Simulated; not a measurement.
The gradient vanishes at this geometry of CH4Si3.

```xyz
8

Si     1.6373    -0.1130     0.2556
Si    -1.6543    -0.9654    -0.0600
Si    -1.4493     1.1798    -0.4244
C     -0.0580     0.0040    -0.0090
H      2.2666    -1.2869     0.9223
H      2.5907     0.9515    -0.1642
H     -2.0144    -1.8944     1.0813
H     -1.3182     2.1244    -1.6015
```
Charge 0, spin multiplicity 1.

Minimum or saddle, according to PBE-D3(BJ)/def2-TZVP, restricted?

First-order saddle, 400i cm⁻¹. Vibrational wavenumbers (cm⁻¹): 400i, 144, 202, 278, 303, 351, 420, 459, 525, 587, 656, 698, 919, 1139, 2030, 2031, 2180, 2203. The lowest imaginary mode moves mainly H8, H7. Stepping along it and relaxing lowers the energy by 6.78 kcal/mol: the bonds are kept (that point against this one: Si–Si 2.28 against 2.19 Å; C–Si 1.72/1.80/1.94 against 1.72/1.87 Å; sorted bond angles differing by up to 43°; H–Si–C–Si torsions 4/19/26/86/94/155° against 16/49/131°), and the point group is then C1 (minimum). The finite-difference Hessian keeps the D3 coordination weights fixed. Another start of this set ends 43.1 kcal/mol lower than the final point ([Si]1[C@@H]2[SiH2][Si@H]12; C1).
